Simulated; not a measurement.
Molecular dynamics of C₂H₁₁BSi

Input:

```yaml
crystal:
  periodic: [false, false, false]
  atoms:
    - { symbol: B, position_ang: [0.325658, 0.426128, 0.912089] }
    - { symbol: C, position_ang: [0.52068, -1.183569, 0.072729] }
    - { symbol: C, position_ang: [0.855175, -1.141259, -1.414206] }
    - { symbol: H, position_ang: [0.243619, 0.177666, 2.089457] }
    - { symbol: H, position_ang: [1.20734, 1.10786, 0.452077] }
    - { symbol: H, position_ang: [-0.482874, -0.136389, 0.155475] }
    - { symbol: Si, position_ang: [-1.349526, 1.626921, 0.575113] }
    - { symbol: H, position_ang: [1.390121, -1.474091, 0.675471] }
    - { symbol: H, position_ang: [-0.268805, -1.920528, 0.2937] }
    - { symbol: H, position_ang: [-0.002645, -0.812571, -2.024291] }
    - { symbol: H, position_ang: [1.150546, -2.139712, -1.775365] }
    - { symbol: H, position_ang: [1.686096, -0.448337, -1.61476] }
    - { symbol: H, position_ang: [-1.508126, 2.115148, -0.829665] }
    - { symbol: H, position_ang: [-1.121647, 2.808479, 1.458274] }
    - { symbol: H, position_ang: [-2.645713, 0.994454, 0.9739] }
basis:
  gaussian: { orbitals: def2-SVP }
hamiltonian:
  xc: b3lyp
md:
  timestep: 0.5
  n_steps: 200
  ensemble: nve
  temperature: 300.0
  initial_velocities: maxwell_boltzmann
  seed: 9360
```

Command:

```bash
$ dft run input.yaml --threads 2 --pin off --max-ram 3072MiB --backend cpu --events-out ev --progress --plain --runs-dir out
```

It starts at the highest image of a converged band, a first-order saddle point between two minima.

Output, in part (one step line in 7, the closing report, with atoms numbered from 0):

```
md step     0: t =     0.00 fs  T =   300.0 K  F+E_penalty+E_count = -10801.83626617 eV  E_kin = 0.504114 eV  conserved = -10801.33215217 eV  (24 SCF iters)
md step     7: t =     3.50 fs  T =   152.6 K  F+E_penalty+E_count = -10801.58615579 eV  E_kin = 0.256455 eV  conserved = -10801.32970123 eV  (25 SCF iters)
md step    14: t =     7.00 fs  T =   124.3 K  F+E_penalty+E_count = -10801.53969420 eV  E_kin = 0.208940 eV  conserved = -10801.33075402 eV  (27 SCF iters)
md step    21: t =    10.50 fs  T =   163.0 K  F+E_penalty+E_count = -10801.60455435 eV  E_kin = 0.273865 eV  conserved = -10801.33068892 eV  (27 SCF iters)
md step    28: t =    14.00 fs  T =   250.2 K  F+E_penalty+E_count = -10801.75077381 eV  E_kin = 0.420403 eV  conserved = -10801.33037113 eV  (27 SCF iters)
md step    35: t =    17.50 fs  T =   303.6 K  F+E_penalty+E_count = -10801.84081466 eV  E_kin = 0.510209 eV  conserved = -10801.33060547 eV  (27 SCF iters)
md step    42: t =    21.00 fs  T =   341.0 K  F+E_penalty+E_count = -10801.90460817 eV  E_kin = 0.572974 eV  conserved = -10801.33163463 eV  (24 SCF iters)
md step    49: t =    24.50 fs  T =   278.7 K  F+E_penalty+E_count = -10801.79866544 eV  E_kin = 0.468358 eV  conserved = -10801.33030743 eV  (27 SCF iters)
md step    56: t =    28.00 fs  T =   310.7 K  F+E_penalty+E_count = -10801.85248170 eV  E_kin = 0.522021 eV  conserved = -10801.33046093 eV  (27 SCF iters)
md step    63: t =    31.50 fs  T =   433.4 K  F+E_penalty+E_count = -10802.05969071 eV  E_kin = 0.728318 eV  conserved = -10801.33137274 eV  (25 SCF iters)
md step    70: t =    35.00 fs  T =   424.9 K  F+E_penalty+E_count = -10802.04398508 eV  E_kin = 0.713996 eV  conserved = -10801.32998936 eV  (25 SCF iters)
md step    77: t =    38.50 fs  T =   437.6 K  F+E_penalty+E_count = -10802.06677419 eV  E_kin = 0.735327 eV  conserved = -10801.33144767 eV  (28 SCF iters)
md step    84: t =    42.00 fs  T =   403.2 K  F+E_penalty+E_count = -10802.00795176 eV  E_kin = 0.677612 eV  conserved = -10801.33034021 eV  (28 SCF iters)
md step    91: t =    45.50 fs  T =   484.1 K  F+E_penalty+E_count = -10802.14431186 eV  E_kin = 0.813489 eV  conserved = -10801.33082241 eV  (25 SCF iters)
md step    98: t =    49.00 fs  T =   520.2 K  F+E_penalty+E_count = -10802.20514574 eV  E_kin = 0.874188 eV  conserved = -10801.33095810 eV  (25 SCF iters)
md step   105: t =    52.50 fs  T =   493.3 K  F+E_penalty+E_count = -10802.15962292 eV  E_kin = 0.829000 eV  conserved = -10801.33062257 eV  (25 SCF iters)
md step   112: t =    56.00 fs  T =   461.8 K  F+E_penalty+E_count = -10802.10651832 eV  E_kin = 0.776000 eV  conserved = -10801.33051830 eV  (25 SCF iters)
md step   119: t =    59.50 fs  T =   451.4 K  F+E_penalty+E_count = -10802.08908504 eV  E_kin = 0.758485 eV  conserved = -10801.33059997 eV  (28 SCF iters)
md step   126: t =    63.00 fs  T =   449.8 K  F+E_penalty+E_count = -10802.08666872 eV  E_kin = 0.755777 eV  conserved = -10801.33089201 eV  (28 SCF iters)
md step   133: t =    66.50 fs  T =   435.0 K  F+E_penalty+E_count = -10802.06130030 eV  E_kin = 0.730954 eV  conserved = -10801.33034669 eV  (28 SCF iters)
md step   140: t =    70.00 fs  T =   453.9 K  F+E_penalty+E_count = -10802.09338969 eV  E_kin = 0.762749 eV  conserved = -10801.33064095 eV  (28 SCF iters)
md step   147: t =    73.50 fs  T =   469.3 K  F+E_penalty+E_count = -10802.11926491 eV  E_kin = 0.788538 eV  conserved = -10801.33072656 eV  (28 SCF iters)
md step   154: t =    77.00 fs  T =   452.0 K  F+E_penalty+E_count = -10802.09001230 eV  E_kin = 0.759573 eV  conserved = -10801.33043918 eV  (28 SCF iters)
md step   161: t =    80.50 fs  T =   423.2 K  F+E_penalty+E_count = -10802.04160420 eV  E_kin = 0.711073 eV  conserved = -10801.33053077 eV  (28 SCF iters)
md step   168: t =    84.00 fs  T =   443.4 K  F+E_penalty+E_count = -10802.07605013 eV  E_kin = 0.745103 eV  conserved = -10801.33094748 eV  (28 SCF iters)
md step   175: t =    87.50 fs  T =   468.0 K  F+E_penalty+E_count = -10802.11692657 eV  E_kin = 0.786471 eV  conserved = -10801.33045594 eV  (25 SCF iters)
md step   182: t =    91.00 fs  T =   469.1 K  F+E_penalty+E_count = -10802.11905675 eV  E_kin = 0.788185 eV  conserved = -10801.33087201 eV  (25 SCF iters)
md step   189: t =    94.50 fs  T =   400.2 K  F+E_penalty+E_count = -10802.00322358 eV  E_kin = 0.672548 eV  conserved = -10801.33067597 eV  (25 SCF iters)
md step   196: t =    98.00 fs  T =   379.4 K  F+E_penalty+E_count = -10801.96754043 eV  E_kin = 0.637584 eV  conserved = -10801.32995593 eV  (26 SCF iters)
md step   200: t =   100.00 fs  T =   440.5 K  F+E_penalty+E_count = -10802.07124311 eV  E_kin = 0.740262 eV  conserved = -10801.33098129 eV  (25 SCF iters)
Total energy: -10802.07154608 eV, -396.9688074114 hartree
Atom 0 at     0.201358     1.574132     1.788746 Å, force    -0.586767     0.385616    -1.518339 eV/Å
Atom 1 at     0.692578    -2.279106    -0.464587 Å, force     0.045454    -0.115613     0.411991 eV/Å
Atom 2 at     0.823373    -1.242848    -1.571341 Å, force     0.119700     1.357704    -0.318420 eV/Å
Atom 3 at     0.131704     1.153871     2.864139 Å, force     0.412643    -0.351702     1.150979 eV/Å
Atom 4 at     1.142035     1.958178     1.148996 Å, force     0.522214    -0.090548     0.494065 eV/Å
Atom 5 at     0.442555    -1.824306     0.523475 Å, force    -0.178576    -0.153417    -0.445078 eV/Å
Atom 6 at    -1.388129     1.774417     0.594047 Å, force    -0.931758    -0.346104    -0.785711 eV/Å
Atom 7 at     1.634120    -2.857197    -0.273467 Å, force    -0.510628     0.255895    -0.325566 eV/Å
Atom 8 at    -0.122111    -2.967519    -0.765463 Å, force     0.299993    -0.157551     0.425004 eV/Å
Atom 9 at    -0.146293    -0.984687    -2.066477 Å, force     0.306858    -0.136351     0.520036 eV/Å
Atom 10 at     1.451579    -1.592882    -2.393120 Å, force     0.278437    -0.262618    -0.212393 eV/Å
Atom 11 at     1.277534    -0.257108    -1.249942 Å, force    -0.322485    -0.827664    -0.079960 eV/Å
Atom 12 at    -1.235880     0.940514    -0.666616 Å, force     0.264166     0.117553     0.304040 eV/Å
Atom 13 at    -1.402349     3.176857     0.055643 Å, force    -0.074129     0.038495     0.178977 eV/Å
Atom 14 at    -2.785741     1.369830     1.022979 Å, force     0.354879     0.286307     0.200372 eV/Å
Dipole moment:     0.124584    -0.027261     0.109555 e Å
```

The run went to its last step. The conserved energy stayed within 0.18 meV per atom of its start (net change 0.078 meV per atom), so the integration is sound. The kinetic energy rose, since the run started high on the potential surface and went downhill. It ends in pieces (BH5Si + C2H6), so much of that is their flight and rotation, not heat. A run of 0.1 ps of so small a system gives no equilibrium averages. The orbitals stay closed-shell, which can raise the energy where a bond breaks towards radicals; this wasn't checked here.

Between its relaxed ends the band would form B1–Si7, C2–H6 and break B1–C2, H6–Si7. These pairs go: B1–Si7 2.09 → 2.00 Å, C2–H6 1.45 → 1.12 Å, B1–C2 1.83 → 4.49 Å, H6–Si7 2.01 → 4.04 Å. In the last frame they stand as after the step (other bonds may differ from the relaxed reactants and products). Also parted: B1–H6 1.24 → 3.63 Å. It ends as BH5Si + C2H6. Pairs count as bonded within 1.25 times the sum of covalent radii (0.12 Å more for H–H).

Last frame:

```xyz
15
Properties=species:S:1:pos:R:3
B 0.201 1.574 1.789
C 0.693 -2.279 -0.465
C 0.823 -1.243 -1.571
H 0.132 1.154 2.864
H 1.142 1.958 1.149
H 0.443 -1.824 0.523
Si -1.388 1.774 0.594
H 1.634 -2.857 -0.274
H -0.122 -2.967 -0.765
H -0.146 -0.985 -2.067
H 1.452 -1.593 -2.393
H 1.278 -0.257 -1.250
H -1.236 0.941 -0.667
H -1.402 3.177 0.056
H -2.786 1.370 1.023
```

The run took 5.2 min on 2 threads of Intel(R) Xeon(R) 6975P-C (Granite Rapids) (shared host), peak memory 0.26 GiB.
